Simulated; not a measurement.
Np1.4+, 91.6 electrons, occupied as [Rn] 5f4 6d(3/2: 0.6, 5/2: 0) 7s1 (fractional occupations, a model configuration). Calculated with a radial shooting solver on a logarithmic mesh with Libxc functionals: Dirac Kohn-Sham, PBE, spin-unpolarised, spherical densities, point nucleus; open shells fill j = l - 1/2 first. Some entries of the table are withheld. Estimate them.

| orbital | occ. | eigenvalue (hartree) | <r> (bohr) |
|---|---|---|---|
| 1s1/2 | 2 | -4371.254 | 0.01342 |
| 2s1/2 | 2 | -819.9751 | 0.05555 |
| 2p1/2 | 2 | -790.7045 | 0.04493 |
| 2p3/2 | 4 | -642.1577 | 0.05531 |
| 3s1/2 | 2 | -207.9785 | (1) |
| 3p1/2 | 2 | -194.7271 | 0.1359 |
| 3p3/2 | 4 | -160.3996 | 0.1546 |
| 3d3/2 | 4 | -139.6101 | 0.1332 |
| 3d5/2 | 6 | -132.6926 | 0.1387 |
| 4s1/2 | 2 | -53.60957 | 0.3143 |
| 4p1/2 | 2 | -47.62974 | 0.3126 |
| 4p3/2 | 4 | -38.63128 | 0.3493 |
| 4d3/2 | 4 | -29.16713 | 0.3456 |
| 4d5/2 | 6 | -27.51897 | 0.3566 |
| 4f5/2 | 6 | -15.07635 | 0.3448 |
| 4f7/2 | 8 | -14.64284 | 0.3502 |
| 5s1/2 | 2 | -12.24729 | 0.6534 |
| 5p1/2 | 2 | -9.91113 | 0.6792 |
| 5p3/2 | 4 | -7.75503 | 0.7583 |
| 5d3/2 | 4 | -4.34685 | 0.8471 |
| 5d5/2 | 6 | -4.02646 | 0.8750 |
| 6s1/2 | 2 | -2.16413 | 1.440 |
| 6p1/2 | 2 | -1.48636 | 1.608 |
| 6p3/2 | 4 | -1.13323 | 1.843 |
| 5f5/2 | 4 | -0.50619 | 1.377 |
| 5f7/2 | 0 | -0.47067 | 1.419 |
| 7s1/2 | 1 | -0.43655 | 3.593 |
| 6d3/2 | 0.6 | (2) | 2.739 |
| 6d5/2 | 0 | (3) | 2.867 |

Answer. 
(1) 3s1/2 <r> (bohr): 0.1447
(2) 6d3/2 eigenvalue (hartree): -0.40585
(3) 6d5/2 eigenvalue (hartree): -0.38134

The calculation behind this needed 0.2 s (wall time) on one thread (processor not recorded).
